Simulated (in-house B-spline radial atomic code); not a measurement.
Cf⁵⁺. Computed with a B-spline radial atomic code. Model: all-electron spherical atom, spin shells full or empty, radial basis limit, no spin-orbit coupling, Breit or QED, empty-state partial waves extrapolated as (l+1/2)^-4, RPA, G0W0 and static COHSEX of the highest shell as one setting changes (uncorrelated shells keep exact exchange).

Empty levels are discrete states of a finite basis, so the steps are uneven.

Without the two-electron picture change, core correlation of heavy ions comes too large.

Given: element Cf; charge 5; filled core Rn; hamiltonian one-electron scalar X2C; mean-field start PBE; highest l of empty states 9; nuclear rms radius 5.8435 fm; lowest nl shells left uncorrelated 0; highest mean-field shell 5f up; box radius 10.43 bohr.

Shell: 5f 7 0 (electrons up and down).

| highest empty level kept (hartree) | RPA correlation energy (hartree) | G0W0 level (eV) | G0W0 minus most complete (meV) | COHSEX level (eV) | linearised minus solved G0W0 (meV) |
| --- | --- | --- | --- | --- | --- |
| 12 | -1.9723 | -75.711 | 1253.8 | -77.91 | -67.3 |
| 24 | ? | ? | ? | ? | ? |
| 42 | -3.3052 | -76.419 | 545.4 | -80.129 | -83.9 |
| 72 | -4.024 | -76.652 | 312.9 | -80.855 | -90.2 |
| 120 | -4.8288 | -76.782 | 183 | -81.253 | -93.8 |
| 216 | -5.7927 | -76.864 | 100.6 | -81.506 | -96.2 |
| 360 | -6.546 | -76.905 | 59.5 | -81.639 | -97.5 |
| 720 | -7.2364 | -76.938 | 26.7 | -81.748 | -98.4 |
| 1440 | ? | ? | ? | ? | ? |
| 3000 | -8.1831 | -76.963 | 1.4 | -81.831 | -99.2 |
| 7200 | -8.5228 | -76.965 | 0.1 | -81.835 | -99.2 |
| 24000 | -8.7225 | -76.965 | 0 | -81.835 | -99.2 |

What follows for highest empty level kept = 1440?

RPA correlation energy -7.7887 hartree; G0W0 level -76.957 eV; G0W0 minus most complete 7.3 meV; COHSEX level -81.813 eV; linearised minus solved G0W0 -99 meV.

What follows for highest empty level kept = 24?

RPA correlation energy -2.6326 hartree; G0W0 level -76.109 eV; G0W0 minus most complete 855.8 meV; COHSEX level -79.135 eV; linearised minus solved G0W0 -76.1 meV.

Timing: 12 timed runs behind this took 4.7 to 10 s of wall time each (median 7.8 s), on one thread of Arm Neoverse N1. The hosts were shared with other jobs, which can slow a run.
